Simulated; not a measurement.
## Molecular dynamics of C₂H₇AlBF

Input:

```yaml
crystal:
  periodic: [false, false, false]
  atoms:
    - { symbol: C, position_ang: [-1.196818, 0.730188, -0.389724] }
    - { symbol: C, position_ang: [0.015175, -0.258457, -0.38722] }
    - { symbol: Al, position_ang: [0.16361, -1.20351, 1.295938] }
    - { symbol: B, position_ang: [1.400523, 0.410371, -0.636283] }
    - { symbol: F, position_ang: [1.594726, 1.701613, -0.438225] }
    - { symbol: H, position_ang: [-1.057154, 1.528914, 0.35621] }
    - { symbol: H, position_ang: [-2.149229, 0.224685, -0.157853] }
    - { symbol: H, position_ang: [-1.321137, 1.217494, -1.37113] }
    - { symbol: H, position_ang: [-0.13801, -1.046073, -1.144199] }
    - { symbol: H, position_ang: [0.679378, -2.611701, 1.303779] }
    - { symbol: H, position_ang: [-0.250183, -0.506445, 2.558132] }
    - { symbol: H, position_ang: [2.336219, -0.242281, -0.955424] }
magnetization:
  spin_polarized: true
basis:
  gaussian: { orbitals: STO-3G }
hamiltonian:
  xc: b3lyp
  dispersion: d4
md:
  timestep: 0.25
  n_steps: 148
  ensemble: nvt_nose_hoover
  temperature: 200.0
  initial_velocities: maxwell_boltzmann
  seed: 942895
  nose_hoover: { tau: 20.0, chain_length: 3 }
```

Command:

```bash
$ dft run input.yaml --threads 1 --pin off --max-ram 2048MiB --backend cpu --events-out ev --progress --plain --runs-dir out
```

It starts from a relaxed structure.

Output, in part (one step line in 2, the closing report, with atoms numbered from 0):

```
md step     0: t =     0.00 fs  T =   200.0 K  F+E_penalty+E_count = -12027.60450207 eV  E_kin = 0.258520 eV  conserved = -12027.34598208 eV  (23 SCF iters)
md step     2: t =     0.50 fs  T =   195.0 K  F+E_penalty+E_count = -12027.59799366 eV  E_kin = 0.252040 eV  conserved = -12027.34595488 eV  (21 SCF iters)
md step     4: t =     1.00 fs  T =   181.4 K  F+E_penalty+E_count = -12027.58033961 eV  E_kin = 0.234463 eV  conserved = -12027.34588665 eV  (21 SCF iters)
md step     6: t =     1.50 fs  T =   162.5 K  F+E_penalty+E_count = -12027.55577667 eV  E_kin = 0.210022 eV  conserved = -12027.34579996 eV  (21 SCF iters)
md step     8: t =     2.00 fs  T =   142.4 K  F+E_penalty+E_count = -12027.52970397 eV  E_kin = 0.184106 eV  conserved = -12027.34572044 eV  (21 SCF iters)
md step    10: t =     2.50 fs  T =   125.1 K  F+E_penalty+E_count = -12027.50710645 eV  E_kin = 0.161690 eV  conserved = -12027.34566834 eV  (21 SCF iters)
md step    12: t =     3.00 fs  T =   113.0 K  F+E_penalty+E_count = -12027.49125747 eV  E_kin = 0.146040 eV  conserved = -12027.34565534 eV  (21 SCF iters)
md step    14: t =     3.50 fs  T =   106.7 K  F+E_penalty+E_count = -12027.48297674 eV  E_kin = 0.137983 eV  conserved = -12027.34568228 eV  (21 SCF iters)
md step    16: t =     4.00 fs  T =   105.1 K  F+E_penalty+E_count = -12027.48058068 eV  E_kin = 0.135852 eV  conserved = -12027.34573895 eV  (21 SCF iters)
md step    18: t =     4.50 fs  T =   105.3 K  F+E_penalty+E_count = -12027.48053600 eV  E_kin = 0.136143 eV  conserved = -12027.34580589 eV  (21 SCF iters)
md step    20: t =     5.00 fs  T =   104.2 K  F+E_penalty+E_count = -12027.47868999 eV  E_kin = 0.134729 eV  conserved = -12027.34585885 eV  (21 SCF iters)
md step    22: t =     5.50 fs  T =    99.3 K  F+E_penalty+E_count = -12027.47178431 eV  E_kin = 0.128360 eV  conserved = -12027.34587614 eV  (21 SCF iters)
md step    24: t =     6.00 fs  T =    89.7 K  F+E_penalty+E_count = -12027.45878619 eV  E_kin = 0.115985 eV  conserved = -12027.34584762 eV  (21 SCF iters)
md step    26: t =     6.50 fs  T =    76.9 K  F+E_penalty+E_count = -12027.44148743 eV  E_kin = 0.099354 eV  conserved = -12027.34578156 eV  (21 SCF iters)
md step    28: t =     7.00 fs  T =    63.8 K  F+E_penalty+E_count = -12027.42396816 eV  E_kin = 0.082492 eV  conserved = -12027.34570441 eV  (21 SCF iters)
md step    30: t =     7.50 fs  T =    54.2 K  F+E_penalty+E_count = -12027.41097100 eV  E_kin = 0.070102 eV  conserved = -12027.34565011 eV  (21 SCF iters)
md step    32: t =     8.00 fs  T =    50.7 K  F+E_penalty+E_count = -12027.40583684 eV  E_kin = 0.065532 eV  conserved = -12027.34564312 eV  (22 SCF iters)
md step    34: t =     8.50 fs  T =    53.6 K  F+E_penalty+E_count = -12027.40902102 eV  E_kin = 0.069296 eV  conserved = -12027.34568463 eV  (22 SCF iters)
md step    36: t =     9.00 fs  T =    61.1 K  F+E_penalty+E_count = -12027.41798116 eV  E_kin = 0.078948 eV  conserved = -12027.34575299 eV  (22 SCF iters)
md step    38: t =     9.50 fs  T =    69.9 K  F+E_penalty+E_count = -12027.42845661 eV  E_kin = 0.090313 eV  conserved = -12027.34581638 eV  (22 SCF iters)
md step    40: t =    10.00 fs  T =    76.9 K  F+E_penalty+E_count = -12027.43638929 eV  E_kin = 0.099368 eV  conserved = -12027.34584952 eV  (22 SCF iters)
md step    42: t =    10.50 fs  T =    80.3 K  F+E_penalty+E_count = -12027.43949617 eV  E_kin = 0.103808 eV  conserved = -12027.34584384 eV  (22 SCF iters)
md step    44: t =    11.00 fs  T =    80.2 K  F+E_penalty+E_count = -12027.43786753 eV  E_kin = 0.103657 eV  conserved = -12027.34580719 eV  (22 SCF iters)
md step    46: t =    11.50 fs  T =    78.1 K  F+E_penalty+E_count = -12027.43355822 eV  E_kin = 0.100904 eV  conserved = -12027.34575676 eV  (22 SCF iters)
md step    48: t =    12.00 fs  T =    76.2 K  F+E_penalty+E_count = -12027.42955623 eV  E_kin = 0.098496 eV  conserved = -12027.34571141 eV  (22 SCF iters)
md step    50: t =    12.50 fs  T =    76.7 K  F+E_penalty+E_count = -12027.42861227 eV  E_kin = 0.099195 eV  conserved = -12027.34568564 eV  (22 SCF iters)
md step    52: t =    13.00 fs  T =    80.9 K  F+E_penalty+E_count = -12027.43230272 eV  E_kin = 0.104634 eV  conserved = -12027.34568675 eV  (21 SCF iters)
md step    54: t =    13.50 fs  T =    88.8 K  F+E_penalty+E_count = -12027.44052840 eV  E_kin = 0.114802 eV  conserved = -12027.34571408 eV  (21 SCF iters)
md step    56: t =    14.00 fs  T =    99.0 K  F+E_penalty+E_count = -12027.45152405 eV  E_kin = 0.128019 eV  conserved = -12027.34575912 eV  (21 SCF iters)
md step    58: t =    14.50 fs  T =   109.4 K  F+E_penalty+E_count = -12027.46237498 eV  E_kin = 0.141420 eV  conserved = -12027.34580708 eV  (22 SCF iters)
md step    60: t =    15.00 fs  T =   117.5 K  F+E_penalty+E_count = -12027.46996183 eV  E_kin = 0.151877 eV  conserved = -12027.34583874 eV  (22 SCF iters)
md step    62: t =    15.50 fs  T =   121.6 K  F+E_penalty+E_count = -12027.47214281 eV  E_kin = 0.157178 eV  conserved = -12027.34583760 eV  (22 SCF iters)
md step    64: t =    16.00 fs  T =   121.5 K  F+E_penalty+E_count = -12027.46880737 eV  E_kin = 0.157100 eV  conserved = -12027.34579670 eV  (22 SCF iters)
md step    66: t =    16.50 fs  T =   119.1 K  F+E_penalty+E_count = -12027.46231021 eV  E_kin = 0.153890 eV  conserved = -12027.34572612 eV  (22 SCF iters)
md step    68: t =    17.00 fs  T =   117.4 K  F+E_penalty+E_count = -12027.45685213 eV  E_kin = 0.151689 eV  conserved = -12027.34565379 eV  (25 SCF iters)
md step    70: t =    17.50 fs  T =   119.8 K  F+E_penalty+E_count = -12027.45677920 eV  E_kin = 0.154866 eV  conserved = -12027.34561468 eV  (21 SCF iters)
md step    72: t =    18.00 fs  T =   128.3 K  F+E_penalty+E_count = -12027.46443044 eV  E_kin = 0.165867 eV  conserved = -12027.34563291 eV  (21 SCF iters)
md step    74: t =    18.50 fs  T =   142.1 K  F+E_penalty+E_count = -12027.47864606 eV  E_kin = 0.183674 eV  conserved = -12027.34570558 eV  (22 SCF iters)
md step    76: t =    19.00 fs  T =   157.7 K  F+E_penalty+E_count = -12027.49487708 eV  E_kin = 0.203838 eV  conserved = -12027.34580223 eV  (21 SCF iters)
md step    78: t =    19.50 fs  T =   170.3 K  F+E_penalty+E_count = -12027.50696163 eV  E_kin = 0.220183 eV  conserved = -12027.34588153 eV  (22 SCF iters)
md step    80: t =    20.00 fs  T =   175.9 K  F+E_penalty+E_count = -12027.50966147 eV  E_kin = 0.227330 eV  conserved = -12027.34591064 eV  (22 SCF iters)
md step    82: t =    20.50 fs  T =   172.4 K  F+E_penalty+E_count = -12027.50071557 eV  E_kin = 0.222791 eV  conserved = -12027.34587980 eV  (22 SCF iters)
md step    84: t =    21.00 fs  T =   160.8 K  F+E_penalty+E_count = -12027.48158375 eV  E_kin = 0.207798 eV  conserved = -12027.34580052 eV  (22 SCF iters)
md step    86: t =    21.50 fs  T =   144.5 K  F+E_penalty+E_count = -12027.45681662 eV  E_kin = 0.186741 eV  conserved = -12027.34569904 eV  (21 SCF iters)
md step    88: t =    22.00 fs  T =   128.2 K  F+E_penalty+E_count = -12027.43251602 eV  E_kin = 0.165671 eV  conserved = -12027.34560405 eV  (21 SCF iters)
md step    90: t =    22.50 fs  T =   116.4 K  F+E_penalty+E_count = -12027.41451794 eV  E_kin = 0.150481 eV  conserved = -12027.34554066 eV  (21 SCF iters)
md step    92: t =    23.00 fs  T =   112.4 K  F+E_penalty+E_count = -12027.40680280 eV  E_kin = 0.145298 eV  conserved = -12027.34552376 eV  (24 SCF iters)
md step    94: t =    23.50 fs  T =   117.1 K  F+E_penalty+E_count = -12027.41047069 eV  E_kin = 0.151406 eV  conserved = -12027.34555715 eV  (21 SCF iters)
md step    96: t =    24.00 fs  T =   129.1 K  F+E_penalty+E_count = -12027.42346263 eV  E_kin = 0.166921 eV  conserved = -12027.34563135 eV  (22 SCF iters)
md step    98: t =    24.50 fs  T =   144.9 K  F+E_penalty+E_count = -12027.44111310 eV  E_kin = 0.187294 eV  conserved = -12027.34572555 eV  (22 SCF iters)
md step   100: t =    25.00 fs  T =   159.8 K  F+E_penalty+E_count = -12027.45748256 eV  E_kin = 0.206609 eV  conserved = -12027.34580979 eV  (22 SCF iters)
md step   102: t =    25.50 fs  T =   169.8 K  F+E_penalty+E_count = -12027.46722905 eV  E_kin = 0.219461 eV  conserved = -12027.34585369 eV  (22 SCF iters)
md step   104: t =    26.00 fs  T =   172.4 K  F+E_penalty+E_count = -12027.46750195 eV  E_kin = 0.222873 eV  conserved = -12027.34583865 eV  (22 SCF iters)
md step   106: t =    26.50 fs  T =   168.3 K  F+E_penalty+E_count = -12027.45911911 eV  E_kin = 0.217527 eV  conserved = -12027.34576742 eV  (22 SCF iters)
md step   108: t =    27.00 fs  T =   160.6 K  F+E_penalty+E_count = -12027.44634377 eV  E_kin = 0.207583 eV  conserved = -12027.34566980 eV  (22 SCF iters)
md step   110: t =    27.50 fs  T =   153.9 K  F+E_penalty+E_count = -12027.43507465 eV  E_kin = 0.198898 eV  conserved = -12027.34559024 eV  (21 SCF iters)
md step   112: t =    28.00 fs  T =   151.9 K  F+E_penalty+E_count = -12027.43014208 eV  E_kin = 0.196336 eV  conserved = -12027.34556530 eV  (21 SCF iters)
md step   114: t =    28.50 fs  T =   155.9 K  F+E_penalty+E_count = -12027.43307433 eV  E_kin = 0.201512 eV  conserved = -12027.34560320 eV  (21 SCF iters)
md step   116: t =    29.00 fs  T =   164.2 K  F+E_penalty+E_count = -12027.44155199 eV  E_kin = 0.212207 eV  conserved = -12027.34568052 eV  (21 SCF iters)
md step   118: t =    29.50 fs  T =   173.0 K  F+E_penalty+E_count = -12027.45075527 eV  E_kin = 0.223664 eV  conserved = -12027.34575860 eV  (21 SCF iters)
md step   120: t =    30.00 fs  T =   178.6 K  F+E_penalty+E_count = -12027.45568790 eV  E_kin = 0.230889 eV  conserved = -12027.34580538 eV  (21 SCF iters)
md step   122: t =    30.50 fs  T =   178.4 K  F+E_penalty+E_count = -12027.45318634 eV  E_kin = 0.230664 eV  conserved = -12027.34580766 eV  (21 SCF iters)
md step   124: t =    31.00 fs  T =   172.1 K  F+E_penalty+E_count = -12027.44280780 eV  E_kin = 0.222473 eV  conserved = -12027.34577149 eV  (21 SCF iters)
md step   126: t =    31.50 fs  T =   161.1 K  F+E_penalty+E_count = -12027.42654921 eV  E_kin = 0.208248 eV  conserved = -12027.34571372 eV  (21 SCF iters)
md step   128: t =    32.00 fs  T =   148.1 K  F+E_penalty+E_count = -12027.40783528 eV  E_kin = 0.191383 eV  conserved = -12027.34565411 eV  (21 SCF iters)
md step   130: t =    32.50 fs  T =   135.8 K  F+E_penalty+E_count = -12027.39028200 eV  E_kin = 0.175494 eV  conserved = -12027.34560963 eV  (21 SCF iters)
md step   132: t =    33.00 fs  T =   126.4 K  F+E_penalty+E_count = -12027.37660230 eV  E_kin = 0.163325 eV  conserved = -12027.34559159 eV  (22 SCF iters)
md step   134: t =    33.50 fs  T =   120.7 K  F+E_penalty+E_count = -12027.36786669 eV  E_kin = 0.155992 eV  conserved = -12027.34560394 eV  (22 SCF iters)
md step   136: t =    34.00 fs  T =   118.1 K  F+E_penalty+E_count = -12027.36324524 eV  E_kin = 0.152719 eV  conserved = -12027.34564196 eV  (21 SCF iters)
md step   138: t =    34.50 fs  T =   116.9 K  F+E_penalty+E_count = -12027.36031100 eV  E_kin = 0.151121 eV  conserved = -12027.34569205 eV  (25 SCF iters)
md step   140: t =    35.00 fs  T =   114.6 K  F+E_penalty+E_count = -12027.35591477 eV  E_kin = 0.148073 eV  conserved = -12027.34573350 eV  (21 SCF iters)
md step   142: t =    35.50 fs  T =   109.1 K  F+E_penalty+E_count = -12027.34749320 eV  E_kin = 0.141010 eV  conserved = -12027.34574396 eV  (21 SCF iters)
md step   144: t =    36.00 fs  T =   100.0 K  F+E_penalty+E_count = -12027.33444124 eV  E_kin = 0.129303 eV  conserved = -12027.34570936 eV  (22 SCF iters)
md step   146: t =    36.50 fs  T =    89.0 K  F+E_penalty+E_count = -12027.31894897 eV  E_kin = 0.115103 eV  conserved = -12027.34563400 eV  (22 SCF iters)
md step   148: t =    37.00 fs  T =    79.7 K  F+E_penalty+E_count = -12027.30568214 eV  E_kin = 0.103046 eV  conserved = -12027.34554564 eV  (25 SCF iters)
Total energy: -12027.30587581 eV, -441.9953385351 hartree
Atom 0 at    -1.224859     0.720350    -0.367509 Å, force     1.190964    -0.570900    -0.614576 eV/Å
Atom 1 at     0.057977    -0.249648    -0.374386 Å, force    -1.040418     0.837000    -0.078515 eV/Å
Atom 2 at     0.133115    -1.204919     1.277810 Å, force     1.365384    -0.946106    -0.327393 eV/Å
Atom 3 at     1.449634     0.418539    -0.628935 Å, force    -0.700631    -1.149516     0.447789 eV/Å
Atom 4 at     1.584283     1.689388    -0.441516 Å, force     0.647392     1.609823     0.041531 eV/Å
Atom 5 at    -1.021782     1.592756     0.234530 Å, force     0.354334     0.934177     0.277867 eV/Å
Atom 6 at    -2.118634     0.299479     0.075917 Å, force    -0.551786    -0.820418     0.278452 eV/Å
Atom 7 at    -1.521401     1.042526    -1.379403 Å, force     0.263648     0.079440     0.004374 eV/Å
Atom 8 at    -0.018758    -0.933091    -1.203154 Å, force    -0.481993    -1.049268    -0.605442 eV/Å
Atom 9 at     0.781477    -2.601847     1.342291 Å, force    -0.647534     0.647341    -0.026582 eV/Å
Atom 10 at    -0.071510    -0.378491     2.475340 Å, force    -0.396307     0.196575     0.694305 eV/Å
Atom 11 at     2.381033    -0.263951    -0.905167 Å, force    -0.003053     0.231852    -0.091809 eV/Å
Dipole moment:    -0.210205    -0.115891     0.070867 e Å
```

The run went to its last step. The conserved energy stayed within 0.039 meV per atom of its start (net change 0.036 meV per atom), so the integration is sound. The mean temperature of the second half is 28 % below the set value. A run of 0.037 ps of so small a system gives no equilibrium averages. Limits of this set-up: minimal basis.

The same pairs are bonded in the first frame and the last. Pairs count as bonded within 1.25 times the sum of covalent radii (0.12 Å more for H–H).

Last frame:

```xyz
12
Properties=species:S:1:pos:R:3
C -1.225 0.720 -0.367
C 0.058 -0.250 -0.374
Al 0.133 -1.205 1.278
B 1.450 0.418 -0.629
F 1.584 1.689 -0.442
H -1.022 1.593 0.234
H -2.119 0.299 0.076
H -1.521 1.042 -1.379
H -0.019 -0.933 -1.203
H 0.781 -2.602 1.342
H -0.071 -0.379 2.475
H 2.381 -0.264 -0.905
```

Run time: 8.3 min on 1 thread of Arm Neoverse V1 (shared host), peak memory 0.13 GiB.
